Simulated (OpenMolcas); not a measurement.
Mn3+ (d4) in a complex was computed by SS-CASPT2, IPEA 0.25 Eh, imaginary shift 0.1 Eh with the d shell active (OpenMolcas, ANO-RCC-VTZP on the metal). Its lowest spin-free states, and all those of the highest spin:

```
2S+1  Degeneracy  E (cm-1)
   3           1         0
   1           1      3710
   1           1      5100
   1           1     10180
   3           2     17140
   1           2     20980
   3           2     22130
   5           1     23320
   5           1     24620
   1           2     25030
   3           1     32800
   3           2     32980
   5           2     48240
   5           1     62500
```

Q: Is the site octahedral, tetrahedral or cube-like, axial, or of lower symmetry?

A: The states with 2S+1 = 5 have orbital degeneracies 1, 1, 2, 1. There are pairs but no triples, so the site is axial: not cubic, but with a proper or improper axis of order three or more. The run had Mn3+ with 6 ligands (cyanide (C-bound), oxide on the axis) in tetragonal octahedral coordination (D4h) at 1.88 Å. A charge of +0.833 e stands 2.8 Å behind each ligand. Ligand basis ANO-RCC-VDZP.

Over all roots computed the reference weight is 0.54 to 0.58; a low but even weight reflects the number of correlated electrons. The least metal-like active orbital is 78 % on the metal (Löwdin) and no ligand orbital is active, so the numbers are rough. Ligand-to-metal charge-transfer states are missing. With cyanide B can be far above the real value. With no ligand orbital active B as a rule stays too high, so bands that hang on it stand too high and its fall with covalency is understated. With one d shell and no ligand orbital active, 10Dq can be off by a tenth or more. No π* orbital is active, which lowers the field, and the bond length is a model value, so 10Dq can be off either way by tens of per cent, and charge-transfer states below the high d-d states are missing. The distance lies 4 % under the 1.96 Å that this model takes as the normal distance (a Shannon-type radius plus a fixed donor radius); by an R⁻⁵ law this alone changes a d-shell field by about +23 %. No measured value stands beside these numbers; the geometry is a model, was not optimised and need not be the one that this ion takes.

Time and hardware: the OpenMolcas run behind this (11 atoms in its input) took 21 min of wall time on one thread of Arm Neoverse V1. Launch command: `OMP_NUM_THREADS=1 MOLCAS_MEM=2457 MOLCAS_PROJECT=a pymolcas a.inp > a.log`. The host was shared with other jobs.
